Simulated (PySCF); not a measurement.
`[O+]#[C-]->[W-]([Cl])(<-[C-]#[O+])(<-[C-]#[O+])(<-[C-]#[O+])<-[C-]#[O+]` ([WCl(CO)5]-) (charge -1 and singlet state). Computed with PySCF 2.14.0, PBE0-D3(BJ)/def2-SVP geometry optimisation, gas phase, def2 core potentials past Kr.

```
atom  x, y, z in Å
W1     0.0086   -0.0057    0.2094
Cl2   -0.0074   -0.0250    2.7765
C3     0.0196    0.0008   -1.7664
O4     0.0263    0.0016   -2.9324
C5     2.0670    0.0051    0.2281
O6     3.2176    0.0094    0.2029
C7    -2.0492   -0.0187    0.2078
O8    -3.1997   -0.0259    0.1738
C9    -0.0033    2.0517    0.2483
O10   -0.0085    3.2024    0.2471
C11    0.0198   -2.0640    0.2331
O12    0.0247   -3.2146    0.2228
```

Question: What is the longest distance between nuclei?

Answer: O6···O8 and O10···O12, 6.417 Å.

Question: Work out the bond lengths W1–C5, C3–O4, C5–O6, C7–O8, C9–O10 in Å.

Answer: For W1–C5 the difference vector is (2.0584, 0.0108, 0.0187) Å, of length 2.0585 Å. W1–C5 2.059; C3–O4 1.166; C5–O6 1.151; C7–O8 1.151; C9–O10 1.151 Å.

Question: Where is the centre of mass (commonest isotopes), and what is the radius of gyration?

Answer: Mass 358.894 u; centre at (0.008, -0.007, 0.257) Å; Rg = √(Σ m r²/M) = 1.901 Å. As Ia + Ib + Ic = 2 Σ m r², the three principal moments sum to 2592.9 u·Å².

Question: What are the angles C5–W1–C7, C3–W1–C9, Cl2–W1–C5, W1–C5–O6, W1–C7–O8, W1–C9–O10, W1–C11–O12?

Answer: From the scalar product of the two bond vectors; for C5–W1–C7 it is -4.2359 Å² over 2.0585 × 2.0578 Å², cos θ = -0.999965. C5–W1–C7 179.5°; C3–W1–C9 90.9°; Cl2–W1–C5 89.8°; W1–C5–O6 178.2°; W1–C7–O8 178.4°; W1–C9–O10 178.9°; W1–C11–O12 178.8°.

Question: How far apart are these pairs, which share no bond: W1···O4, W1···O6, O6···O10, O6···O12?

Answer: W1···O4 3.142 Å (2 bonds apart); W1···O6 3.209 Å (2 bonds apart); O6···O10 4.539 Å (4 bonds apart); O6···O12 4.538 Å (4 bonds apart).

Question: What is the repulsion energy of the bare nuclei, Σ ZA·ZB/RAB?

Answer: 1854.72 Eh over 66 pairs, with full nuclear charges and distances in bohr; the largest single term is 259.31 Eh (W1 with Cl2).

The point group is C4v within 0.08 Å; differences among equivalent distances and angles are scatter left by the optimiser. Whether it is a minimum is left open (no frequencies). The geometry's basis has no diffuse functions, a weakness for an anion.

The PBE0-D3(BJ)/def2-SVP geometry optimisation behind this (12 atoms in its input) took 4.8 min (wall time) on one thread of Arm Neoverse V1, with a peak memory of 0.95 GiB. The host was shared with other jobs.
